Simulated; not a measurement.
Reactions of `B[CH](Cl)[Zn][F]`.

Isolated molecules relaxed with PBE0-D4/def2-TZVP; ΔE leaves out vibrations. CCSD(T)/CBS adds triple-zeta CCSD(T) − MP2 to the extrapolated MP2 energy (def2 sets, frozen cores). This one scheme is used for every species. For Br outer-core shells are correlated without core-valence functions, which leaves a few kJ/mol of doubt a bond. Scalar relativity is left out up to krypton. Each species was taken in one conformer, which may not be the lowest.

**Question.** Order these by ΔE at CCSD(T)/CBS, lowest first. (Estimate.)
A. `B[CH](Cl)[Zn][F]` + `OC[SiH2]Br` → `BOC[SiH2]Br` + `[F][Zn][CH2]Cl`
B. `B[CH](Cl)[Zn][F]` + `C=N` → `BN=C` + `[F][Zn][CH2]Cl`
C. `B[CH](Cl)[Zn][F]` + CH₃SH → `C[S][Zn][F]` + `BCCl`
D. `B[CH](Cl)[Zn][F]` + `SBS` → `BSBS` + `[F][Zn][CH2]Cl`
E. `B[CH](Cl)[Zn][F]` + CH₃OH → `C[O][Zn][F]` + `BCCl`
F. `B[CH](Cl)[Zn][F]` + `C[SiH2]N[SiH3]` → `BN([SiH3])[SiH2]C` + `[F][Zn][CH2]Cl`
G. `B[CH](Cl)[Zn][F]` + `CC` → `C[CH2][Zn][F]` + `BCCl`
H. `B[CH](Cl)[Zn][F]` + `OB[SiH3]` → `BOB[SiH3]` + `[F][Zn][CH2]Cl`

**Answer.** A (-101.2 kJ/mol), F (-82.5 kJ/mol), B (-70.3 kJ/mol), H (-60.9 kJ/mol), C (-52.1 kJ/mol), D (-32.3 kJ/mol), E (+8.6 kJ/mol), G (+48.5 kJ/mol).

Largest T1 diagnostic: 0.017, for `C[O][Zn][F]`.

Wall-clock times of runs on species here: PBE0-D4/def2-TZVP vibrational analysis (16 runs), 7.5 s to 2.1 min each. They ran on 2 to 4 threads of various AMD EPYC, Arm Neoverse and Intel Xeon processors (where recorded), plus one NVIDIA H100 GPU for one of the runs. Some shared hosts and GPUs; development build.
